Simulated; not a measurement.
Values are calculated unless marked as measured or tabulated.
Species: La II. Configuration: [Xe] 5d2 (the NIST ground configuration). Level of theory: Dirac Kohn-Sham, PBE, spin-unpolarised, spherical densities, finite nucleus; open shells fill j = l - 1/2 first; Fermi nuclear charge, rms radius 4.855 fm (a radial shooting solver on a logarithmic mesh with Libxc functionals).

Normalised radial functions P(r) = r R(r) (large component), r in bohr:

| r | 5s1/2 | 4f5/2 |
|---|---|---|
| 0.002487 | 0.0688 | 0.0000 |
| 0.003862 | 0.0939 | 0.0000 |
| 0.006045 | 0.1219 | 0.0000 |
| 0.009386 | 0.1430 | 0.0000 |
| 0.01469 | 0.1390 | 0.0001 |
| 0.02299 | 0.0800 | 0.0003 |
| 0.0357 | -0.0492 | 0.0013 |
| 0.05588 | -0.2022 | 0.0061 |
| 0.08676 | -0.2041 | 0.0240 |
| 0.1358 | 0.0878 | 0.0836 |
| 0.2109 | 0.3456 | 0.2325 |
| 0.33 | -0.0309 | 0.5079 |
| 0.5166 | -0.5139 | 0.8125 |
| 0.8021 | 0.0839 | 0.9118 |
| 1.255 | 0.9071 | 0.7268 |
| 1.949 | 0.7001 | 0.4321 |
| 3.051 | 0.1764 | 0.1841 |
| 4.737 | 0.0134 | 0.0552 |
| 7.414 | 0.0002 | 0.0088 |

5s1/2: eigenvalue -42.557 eV, 4 radial nodes at r = 0.0309, 0.122, 0.323, 0.773 bohr, <r> = 1.56 bohr, 90 % of the charge inside 2.25 bohr. 4f5/2 (empty): eigenvalue -8.150 eV, 0 radial nodes, <r> = 1.19 bohr, 90 % of the charge inside 2.08 bohr.

Cost: the run behind this took 0.17 s (wall time) on one thread (processor not recorded).
